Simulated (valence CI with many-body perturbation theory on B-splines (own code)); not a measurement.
**Cn39+: calculated level list**

Computed by relativistic CI+MBPT: five valence electrons over a frozen Dirac-Fock core [Xe] 4f14, a basis of 7 s, 7 p, 8 d, 6 f, 4 g, 1 h functions for each j, with the one-electron correlation potential Σ1, the two-electron term Σ2, the three-electron term Σ3, Breit, model QED; selected CI, second order for the rest, scaled by the run's own slope (own B-spline code, finite nucleus).

The last digits are not significant, and no measured levels were compared; by estimate large intervals hold to a few tenths of a per cent, small ones and those within an open d or f shell to about a per cent. Among the levels kept, up to 280 cm⁻¹ of a level comes from second order outside the variational space, and about a tenth of that is noise between levels of different J, which matters for small intervals. Only levels of the ground parity were solved; by the run's estimate the other parity begins above the list, which can be wrong where configurations are misplaced. The start configuration was taken from a lighter ion of the sequence.

Levels 1 to 34 of 34, with energies above the lowest level, (5d3/2^4 5d5/2) J=5/2. "Leading %" is the weight of the configuration and term that name the level; weights of strongly mixed levels are sums over their largest components and can fall short, so below about 35 % the name and the second component can differ from the true leading terms, or belong to a minority configuration. In the jj column 3d3/2^4 stands for four electrons in 3d with j = 3/2.

```csv
No.,Configuration,Term,J,E (cm⁻¹),Leading %,Leading jj,g
1,5d5,2D,5/2,0,27,5d3/2^4 5d5/2 (99 %),1.240
2,5d5,6S,5/2,282220,30,5d3/2^3 5d5/2^2 (98 %),1.329
3,5d5,4G,7/2,311950,29,5d3/2^3 5d5/2^2 (99 %),1.176
4,5d5,4D,3/2,316180,38,5d3/2^3 5d5/2^2 (99 %),1.125
5,5d5,2H,11/2,319590,47,5d3/2^3 5d5/2^2 (99 %),1.097
6,5d5,2G,9/2,331350,36,5d3/2^3 5d5/2^2 (99 %),1.134
7,5d5,2D,5/2,340450,40,5d3/2^3 5d5/2^2 (98 %),1.124
8,5d5,2F,7/2,350900,40,5d3/2^3 5d5/2^2 (99 %),1.060
9,5d5,2S,1/2,351260,36,5d3/2^3 5d5/2^2 (97 %),1.716
10,5d5,2D,3/2,398100,66,5d3/2^3 5d5/2^2 (97 %),0.810
11,5d5,6S,5/2,590810,39,5d3/2^2 5d5/2^3 (98 %),1.348
12,5d5,4D,7/2,614940,52,5d3/2^2 5d5/2^3 (99 %),1.214
13,5d5,4G,11/2,619940,51,5d3/2^2 5d5/2^3 (99 %),1.099
14,5d5,4G,9/2,623130,65,5d3/2^2 5d5/2^3 (99 %),1.147
15,5d5,4D,1/2,631800,79,5d3/2^2 5d5/2^3 (99 %),0.420
16,5d5,2I,13/2,636400,100,5d3/2^2 5d5/2^3 (100 %),1.073
17,5d5,4P,3/2,638340,54,5d3/2^2 5d5/2^3 (99 %),1.162
18,5d5,2F,5/2,640040,42,5d3/2^2 5d5/2^3 (99 %),1.020
19,5d5,2H,9/2,657140,52,5d3/2^2 5d5/2^3 (100 %),1.109
20,5d5,2G,7/2,661640,61,5d3/2^2 5d5/2^3 (99 %),0.988
21,5d5,4F,5/2,664460,66,5d3/2^2 5d5/2^3 (99 %),1.057
22,5d5,2D,3/2,664790,81,5d3/2^2 5d5/2^3 (97 %),0.871
23,5d5,4P,1/2,680640,50,5d3/2^2 5d5/2^3 (96 %),1.742
24,5d5,2G,7/2,684070,49,5d3/2^2 5d5/2^3 (99 %),1.033
25,5d5,2G,9/2,705670,81,5d3/2^2 5d5/2^3 (99 %),1.106
26,5d5,2P,3/2,738830,74,5d3/2^2 5d5/2^3 (99 %),1.184
27,5d5,2D,5/2,752210,82,5d3/2^2 5d5/2^3 (98 %),1.181
28,5d5,4P,5/2,930380,33,5d3/2 5d5/2^4 (98 %),1.267
29,5d5,2F,7/2,955690,28,5d3/2 5d5/2^4 (99 %),1.186
30,5d5,4D,3/2,961050,33,5d3/2 5d5/2^4 (99 %),1.034
31,5d5,2H,11/2,963550,53,5d3/2 5d5/2^4 (99 %),1.079
32,5d5,2G,9/2,977410,48,5d3/2 5d5/2^4 (99 %),1.122
33,5d5,2D,5/2,988200,55,5d3/2 5d5/2^4 (98 %),1.113
34,5d5,2G,7/2,996170,47,5d3/2 5d5/2^4 (99 %),1.029
```

The ionisation energy to 5d4 3P_0 of the next ion comes out as 1406.7 eV. All 34 levels together are meant to be complete up to 1002200 cm⁻¹.

The calculation behind this took 4.5 min (wall time) on one thread of Arm Neoverse N1. The host was shared with other jobs, which can slow a run.
